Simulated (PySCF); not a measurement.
Structure problem from calculated spectra and properties.

Elements present: C, H and Si. Monoisotopic mass: 73.0468 u (electron mass counted); charge +1.

| Property | Result |
| --- | --- |
| NMR, other nuclei | isotropic shieldings of nuclei other than C and H, by class: -28 (1 Si) ppm [GIAO B97-2/pcSseg-2] |
| 13C NMR | chemical shifts (computed TMS as zero) by class: 12.5 (3 C) ppm [GIAO B97-2/pcSseg-2] |
| Rotational structure | rotational constants A, B, C: 5.726, 5.545, 2.973 GHz [PBE0-D3(BJ)/def2-SVP] |
| 1H NMR | chemical shifts (computed TMS as zero) by class: 2.01 (9 H) ppm [GIAO B97-2/pcSseg-2] |
| UV, first state | lowest singlet excitation: 5.74 eV (216 nm, f = 0.000 summed over 2 states within 0.01 eV) [TDDFT wB97X-D/def2-SVPD] |
| Polarisability | 55.4 au [wB97X-D/def2-SVPD] |
| Triplet | lowest triplet excitation (Tamm–Dancoff): 5.31 eV [TDA wB97X-D/def2-SVPD] |
| Valence photoelectron | vertical ionisation energy: 16.97 eV [ΔSCF wB97X-D/def2-SVPD] |

The electronic properties come from PySCF, for the isolated species, density fitting. Levels stand in brackets. Geometry: PBE0-D3(BJ)/def2-SVP; no solvent, vibrations or thermal averaging. Each NMR value is the plain mean over a class of atoms that symmetry, rotation or inversion makes alike.

Q: Which formula fits the mass and the elements?

A: C3H9Si (calculated 73.0468). No other formula that holds each of these elements comes within 0.0003 u with a fitting electron parity and a possible valence count.

Q: Give a SMILES that accounts for the data.

A: Numbering: `[CH3:1][Si+:2]([CH3:3])[CH3:4]`. 3 carbons fall into 1 class: Si-methyl carbon [C1/C3/C4] (12.5 ppm, 3 C, up to 2.3 ppm apart in this geometry). All hydrogens form one class (2.01 ppm): methyl hydrogen. The other shieldings belong to: -28 ppm, silicon bonded to 3 C [Si2]. The first electron is taken from the HOMO, whose largest Löwdin shares are 0.33 on an Si-methyl carbon, 0.21 on the silicon bonded to 3 C, 0.13 on an Si-methyl carbon and 0.11 on an Si-methyl carbon. By its constants the optimised geometry is an asymmetric top. Structure: `C[Si+](C)C`. The assignments are read from this structure; whether some other isomer fits the data as well wasn't checked.

Wall times with 13 atoms in the input: PBE0-D3(BJ)/def2-SVP geometry optimisation, 27 s; B97-2/pcSseg-2 NMR shielding, 47 s; TDDFT wB97X-D/def2-SVPD, 1.8 min. They ran on one thread (processor not recorded). Each time covers all that its run computed.
